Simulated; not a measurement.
Results of a calculation; reference values are marked as such.
All-electron atom: Rg I in [Rn] 5f14 6d10 7s1 (a chosen configuration; the ground configuration is not known).

Code: a radial shooting solver on a logarithmic mesh with Libxc functionals. Model: Dirac Kohn-Sham, PBE, spin-unpolarised, spherical densities, finite nucleus; Fermi nuclear charge, rms radius 6.05 fm (estimated from 0.836 A^(1/3) + 0.57 fm).

Energy parts (eV):
total: -1257095.07
kinetic: 1775741.53
electron-nucleus: -3464372.86
Hartree: 450322.10
exchange-correlation: -18785.84

Orbitals (lengths in bohr, moments of r in powers of bohr):
| orbital | occ. | eigenvalue (eV) | <r> | <r^2> | <r^4> | <1/r> |
|---|---|---|---|---|---|---|
| 1s1/2 | 2 | -186712.0 | 0.009997 | 0.0001456 | 6.627e-08 | 181.6 |
| 2s1/2 | 2 | -37754.80 | 0.04099 | 0.002070 | 7.993e-06 | 48.51 |
| 2p1/2 | 2 | -36794.19 | 0.03187 | 0.001336 | 4.174e-06 | 49.16 |
| 2p3/2 | 4 | -26495.29 | 0.04508 | 0.002484 | 0.00001222 | 28.44 |
| 3s1/2 | 2 | -10079.55 | 0.1085 | 0.01367 | 0.0002878 | 17.03 |
| 3p1/2 | 2 | -9603.928 | 0.1003 | 0.01193 | 0.0002320 | 17.09 |
| 3p3/2 | 4 | -7120.267 | 0.1239 | 0.01790 | 0.0005028 | 11.58 |
| 3d3/2 | 4 | -6367.424 | 0.1056 | 0.01311 | 0.0003030 | 11.48 |
| 3d5/2 | 6 | -5937.956 | 0.1120 | 0.01463 | 0.0003688 | 10.64 |
| 4s1/2 | 2 | -2855.482 | 0.2330 | 0.06154 | 0.005420 | 7.246 |
| 4p1/2 | 2 | -2622.200 | 0.2284 | 0.05968 | 0.005220 | 7.176 |
| 4p3/2 | 4 | -1917.696 | 0.2715 | 0.08383 | 0.01015 | 5.303 |
| 4d3/2 | 4 | -1552.809 | 0.2630 | 0.07971 | 0.009653 | 5.135 |
| 4d5/2 | 6 | -1437.859 | 0.2745 | 0.08661 | 0.01134 | 4.837 |
| 4f5/2 | 6 | -958.7030 | 0.2539 | 0.07446 | 0.009365 | 4.622 |
| 4f7/2 | 8 | -925.0312 | 0.2593 | 0.07750 | 0.01009 | 4.511 |
| 5s1/2 | 2 | -726.9441 | 0.4622 | 0.2392 | 0.07947 | 3.340 |
| 5p1/2 | 2 | -623.1160 | 0.4700 | 0.2484 | 0.08696 | 3.240 |
| 5p3/2 | 4 | -423.3692 | 0.5552 | 0.3461 | 0.1687 | 2.514 |
| 5d3/2 | 4 | -271.6525 | 0.5888 | 0.3929 | 0.2264 | 2.309 |
| 5d5/2 | 6 | -243.2097 | 0.6146 | 0.4280 | 0.2690 | 2.186 |
| 5f5/2 | 6 | -65.5155 | 0.7233 | 0.6101 | 0.6319 | 1.801 |
| 5f7/2 | 8 | -59.6926 | 0.7411 | 0.6410 | 0.7021 | 1.753 |
| 6s1/2 | 2 | -124.7342 | 0.9544 | 1.016 | 1.452 | 1.470 |
| 6p1/2 | 2 | -88.0739 | 1.023 | 1.172 | 1.982 | 1.356 |
| 6p3/2 | 4 | -48.1560 | 1.266 | 1.801 | 4.800 | 1.037 |
| 6d3/2 | 4 | -8.1692 | 1.761 | 3.648 | 24.90 | 0.7435 |
| 6d5/2 | 6 | -5.4457 | 1.944 | 4.511 | 40.70 | 0.6744 |
| 7s1/2 | 1 | -8.3909 | 2.577 | 7.573 | 92.75 | 0.4980 |

The highest occupied level is 6d5/2 at -5.446 eV. The density falls to 0.001 e/bohr^3 at r = 4.37 bohr.

Time and hardware: the calculation behind this took 3.8 s (wall time) on one thread (processor not recorded).
